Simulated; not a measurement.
Final energies of ZnCl2 in kcal/mol relative to the state "singlet", each level at its own relaxed geometry (unnamed code in def2-TZVP; open shells unrestricted; singlets unrestricted at PBE, unrestricted at r2SCAN, unrestricted at B3LYP (VWN5), unrestricted at PBE0). Multiplicity 5 is not shown (unconverged, doubtful, dissociated or too high). An optimiser finds the nearest stationary point, so a lower structure may exist.

The multiplicity alone is fixed; the levels may sit in different spatial states of the open shells.

The structure taken as zero, at PBE0/def2-TZVP:

```xyz
3

Zn     0.0000     0.0000     0.0000
Cl     1.4825     0.3802    -1.4150
Cl    -1.4825    -0.3802     1.4150
```
Charge 0, spin multiplicity 1.

```csv
state,ends at PBE0 as,PBE,r2SCAN,B3LYP (VWN5),PBE0
triplet,"bonds of the start, bent, 69°, with the ligands Cl···Cl only 2.66 Å apart (C2v)",77.0,79.0,79.0,81.7
singlet,"bonds of the start, linear (D∞h)",0.0,0.0,0.0,0.0
```
